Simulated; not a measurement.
Consider the redistribution: `C[SiH2]BS` + `BBCl` → `BB[SiH2]C` + `SBCl`.

Calculated with an electronic-structure code (gas phase, PBE0-D4/def2-TZVP geometries, no zero-point term in ΔE). CCSD(T)/CBS is the MP2 limit (def2-TZVPP, def2-QZVPP) plus CCSD(T) − MP2 in def2-TZVPP, frozen cores. This one scheme is used for every species. DFT in def2-TZVPP. One conformer a species, not always the lowest.

`C[SiH2]BS`:

```xyz
11

C     1.009    1.454    0.186
Si    0.578   -0.337   -0.182
B    -1.382   -0.594   -0.527
S    -2.387   -1.751    0.344
H     0.486    1.806    1.078
H     2.082    1.568    0.354
H     0.724    2.097   -0.650
H     1.007   -1.203    0.958
H     1.338   -0.791   -1.385
H    -1.989    0.028   -1.351
H    -1.467   -2.277    1.175
```

`BBCl`:

Cartesian coordinates in Å:
```
B -0.617 -0.357 0.511
B 0.418 0.320 -0.587
Cl 2.058 0.657 -0.068
H -1.294 0.316 1.235
H -0.720 -1.545 0.627
H 0.155 0.609 -1.718
```

`BB[SiH2]C`:

```xyz
12

B     1.311   -0.981    1.853
B     0.415   -1.168    0.536
Si    0.276    0.475   -0.647
C    -1.506    0.856   -1.104
H     2.504   -1.119    1.854
H     0.828   -0.569    2.874
H    -0.181   -2.130    0.144
H     1.068    0.140   -1.870
H     0.903    1.687   -0.046
H    -1.968    0.001   -1.601
H    -1.553    1.715   -1.778
H    -2.094    1.092   -0.215
```

`SBCl`:

Z-matrix (Å, degrees):
```
B
S 1 1.779
Cl 1 1.745 2 118.6
H 1 1.189 2 122.1 3 180.0
H 2 1.343 1 96.0 3 -180.0
```

CCSD(T)/CBS gives +3.1 kJ/mol.

**Question.** Another level gave +4.0 kJ/mol. Which?
A. PBE/def2-TZVPP
B. CCSD/def2-TZVPP
C. LDA (SPW92)/def2-TZVPP
D. PBE0-D4/def2-TZVPP

**Answer.** B. CCSD/def2-TZVPP 4.0, PBE -7.2, PBE0-D4 -3.2, LDA (SPW92) -11.3 kJ/mol.

Largest T1 diagnostic among the species: 0.014.

From r2SCAN to r2SCAN0 (25 % exact exchange), in def2-TZVPP and without D4, ΔE moves by +3.6 kJ/mol. Leaving LDA and LC-ωPBE aside and taking each functional with its dispersion term where it has one, the values, not all of them listed here, spread over 12.2 kJ/mol, from B97M-V to BHLYP-D4. LDA lies −4.1 kJ/mol from PBE without D4. In def2-TZVPP, CCSD(T) changes the Hartree–Fock value by −4.0 kJ/mol (the triples alone add −0.3 kJ/mol) and MP2 changes it by −4.7 kJ/mol.

CCSD(T)/CBS has its own doubt, a few kJ/mol and more with outer-core shells, so smaller differences from it don't rank the levels.

Wall-clock times of runs on species here (5 to 12 atoms): PBE0-D4/def2-TZVPP single point (4 runs), 1.3 to 4.3 s each; LC-wPBE/def2-TZVPP single point (3 runs), 1.4 to 4.1 s each; B97M-V/def2-TZVPP single point (4 runs), 3.8 to 15 s each; MP2/def2-QZVPP single point (3 runs), 6 to 37 s each; PBE0-D4/def2-TZVP vibrational analysis (4 runs), 26 s to 3.5 min each; CCSD(T)/def2-QZVPP single point, 5.5 min. They ran on 2 threads of AMD EPYC 9B14 or Arm Neoverse V1 (where recorded). Some hosts were shared, and the program was a development build.
